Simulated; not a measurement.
Caution: the highest occupied level lies above zero, a sign of self-interaction error and of too few diffuse functions.  By single points with PBE-D3(BJ)/def2-SVP it is the lowest of the spin states computed. This state lies 0.32 eV below the broken-symmetry singlet at the restricted geometry. The geometry has C3v symmetry (within 0.05 Å) and had no frequency check at the DFT level, so a distortion to lower symmetry isn't ruled out.

Cartesian coordinates (Å):
```xyz
70

B     -1.0338    -1.0327     1.0320
C     -1.0516     1.0193    -1.0178
C      1.0184    -1.0523    -1.0188
C      1.0184     1.0180     1.0534
C     -1.8298    -1.8270    -0.0883
C     -1.8150    -0.0035    -1.8140
C     -1.8293     0.0869     1.8276
C     -1.8149     1.8145     0.0059
C     -0.0057    -1.8146    -1.8142
C      0.0856    -1.8287     1.8277
C     -0.0051     1.7851    -1.7828
C     -0.0055     1.8128     1.8167
C      1.8124    -1.8160     0.0051
C      1.7844    -0.0056    -1.7834
C      1.8126    -0.0066     1.8162
C      1.7844     1.7838     0.0077
C     -2.7114    -0.8819    -0.9201
C     -2.7112     0.9197     0.8836
C     -0.8853    -2.7094    -0.9197
C     -0.8853    -0.8840    -2.6824
C     -0.8850     0.9178     2.7111
C     -0.8850     2.6820     0.8870
C      0.9166    -2.7110     0.8830
C      0.9171    -0.8851     2.7109
C      0.8730     0.8734    -2.6624
C      0.8732     2.6638    -0.8704
C      2.6808    -0.8870     0.8863
C      2.6637     0.8718    -0.8707
C     -3.5754     0.0081    -0.0073
C      0.0035    -3.5745    -0.0070
C     -0.0010    -0.0002    -3.5634
C      0.0042     0.0044     3.5751
C     -0.0009     3.5639     0.0041
C      3.5633    -0.0032     0.0033
H     -2.5070    -2.5040     0.4926
H     -2.5010     0.5356    -2.5365
H     -2.5066    -0.4943     2.5042
H     -2.5011     2.5374    -0.5323
H      0.5322    -2.5017    -2.5364
H     -0.4968    -2.5055     2.5038
H     -0.5346     2.4931    -2.4902
H      0.5325     2.5343     2.5045
H      2.5350    -2.5029    -0.5328
H      2.4924    -0.5347    -2.4911
H      2.5354     0.5307     2.5033
H      2.4925     2.4908     0.5376
H     -3.3835    -1.4748    -1.5878
H     -3.3829     1.5871     1.4772
H     -1.4785    -3.3809    -1.5877
H     -1.5302    -1.5279    -3.3242
H     -1.4781     1.5853     3.3831
H     -1.5300     3.3228     1.5318
H      1.5831    -3.3838     1.4762
H      1.5836    -1.4790     3.3831
H      1.5246     1.5248    -3.2904
H      1.5247     3.2923    -1.5212
H      3.3224    -1.5320     1.5306
H      3.2927     1.5230    -1.5213
H     -4.2443     0.6384    -0.6366
H     -4.2342    -0.6274     0.6276
H      0.6309    -4.2475    -0.6349
H     -0.6343    -4.2290     0.6299
H      0.6379    -0.6302    -4.2229
H     -0.6310     0.6385    -4.2230
H      0.6322     0.6325     4.2473
H     -0.6328    -0.6323     4.2306
H      0.6379     4.2228     0.6348
H     -0.6308     4.2241    -0.6341
H      4.2230     0.6346     0.6341
H      4.2227    -0.6333    -0.6357
```
Charge -1, spin multiplicity 3.

Question: Predict the total energy and highest occupied spin orbital from PBE-D3(BJ)/def2-SVP.

Answer: 
```json
{
  "total_energy": "-35417.70 eV",
  "highest_occupied_spin_orbital": "0.79 eV"
}
```
